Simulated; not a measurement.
A nudged elastic band was laid between two geometries of ClGeH$_{3}$ (5 atoms, charge 0, multiplicity 1).

These are results of an electronic-structure code, RKS PBE-D4/def2-TZVP, not measurements.

```json
{"movable images": "9", "climbing image": "yes", "spring": "5.0 eV/Å²", "optimiser": "quadratic models (default)", "start path": "through a guess of the saddle point", "force threshold": "0.05 eV/Å", "iteration limit": "60", "end points": "relaxed"}
```

First end point:

```xyz
5
Properties=species:S:1:pos:R:3
Ge 0.270 0.023 0.191
H 0.237 -0.041 1.732
H 1.712 -0.041 -0.353
H -0.489 1.253 -0.346
Cl -0.770 -1.740 -0.544
```

Last end point:

```xyz
5
Properties=species:S:1:pos:R:3
Ge 0.155 0.112 -0.946
H 0.977 0.181 1.272
H 1.567 -0.114 0.878
H -0.736 1.018 0.056
Cl -1.003 -1.743 -0.581
```

**Question.** Which bonds break or form, and what moves?

**Answer.** Bonds broken: Ge1–H2, Ge1–H3. Bonds formed: H2–H3. ClGeH3 becomes ClGeH + H2.

**Question.** What energy profile does the band end with?

**Answer.** It converged. The highest image is number 6 of 0 to 10, 210.5 kJ/mol above the first end and 104.1 kJ/mol above the last; the last end lies 106.4 kJ/mol above the first. A vibrational analysis at the climbing image gives one clearly imaginary mode, 1093i cm⁻¹: a first-order saddle point. The orbitals stay closed-shell, which can raise the energy where a bond breaks towards radicals; this wasn't checked here.

```json
{"image": "0", "path coordinate (Å)": "0.00", "energy (kJ/mol)": "0.0", "Ge1–H2 (Å)": "1.54", "Ge1–H3 (Å)": "1.54", "H2–H3 (Å)": "2.55"}
{"image": "1", "path coordinate (Å)": "0.21", "energy (kJ/mol)": "9.1", "Ge1–H2 (Å)": "1.53", "Ge1–H3 (Å)": "1.54", "H2–H3 (Å)": "2.38"}
{"image": "2", "path coordinate (Å)": "0.43", "energy (kJ/mol)": "37.4", "Ge1–H2 (Å)": "1.51", "Ge1–H3 (Å)": "1.54", "H2–H3 (Å)": "2.19"}
{"image": "3", "path coordinate (Å)": "0.64", "energy (kJ/mol)": "84.1", "Ge1–H2 (Å)": "1.52", "Ge1–H3 (Å)": "1.53", "H2–H3 (Å)": "1.99"}
{"image": "4", "path coordinate (Å)": "0.86", "energy (kJ/mol)": "141.8", "Ge1–H2 (Å)": "1.57", "Ge1–H3 (Å)": "1.52", "H2–H3 (Å)": "1.79"}
{"image": "5", "path coordinate (Å)": "1.07", "energy (kJ/mol)": "191.3", "Ge1–H2 (Å)": "1.65", "Ge1–H3 (Å)": "1.53", "H2–H3 (Å)": "1.60"}
{"image": "6", "path coordinate (Å)": "1.28", "energy (kJ/mol)": "210.5", "Ge1–H2 (Å)": "1.75", "Ge1–H3 (Å)": "1.56", "H2–H3 (Å)": "1.40"}
{"image": "7", "path coordinate (Å)": "1.54", "energy (kJ/mol)": "181.5", "Ge1–H2 (Å)": "1.85", "Ge1–H3 (Å)": "1.65", "H2–H3 (Å)": "1.11"}
{"image": "8", "path coordinate (Å)": "1.80", "energy (kJ/mol)": "124.5", "Ge1–H2 (Å)": "1.99", "Ge1–H3 (Å)": "1.83", "H2–H3 (Å)": "0.85"}
{"image": "9", "path coordinate (Å)": "2.06", "energy (kJ/mol)": "108.2", "Ge1–H2 (Å)": "2.19", "Ge1–H3 (Å)": "2.11", "H2–H3 (Å)": "0.78"}
{"image": "10", "path coordinate (Å)": "2.31", "energy (kJ/mol)": "106.4", "Ge1–H2 (Å)": "2.37", "Ge1–H3 (Å)": "2.32", "H2–H3 (Å)": "0.77"}
```

**Question.** What is the geometry of the highest image?

**Answer.** 
```xyz
5
Properties=species:S:1:pos:R:3
Ge 0.299 0.042 -0.482
H 0.530 0.108 1.254
H 1.596 -0.111 0.376
H -0.590 1.218 -0.007
Cl -0.874 -1.804 -0.462
```

**Question.** What are the harmonic wavenumbers there?

**Answer.** 1093i, 392, 459, 525, 584, 875, 1406, 2037, 2080 cm⁻¹.

The band took 11 iterations and about 3 core-minutes.

Time of the run: 95 s on 2 threads of Arm Neoverse V2, on a shared host, peak memory 0.16 GiB.
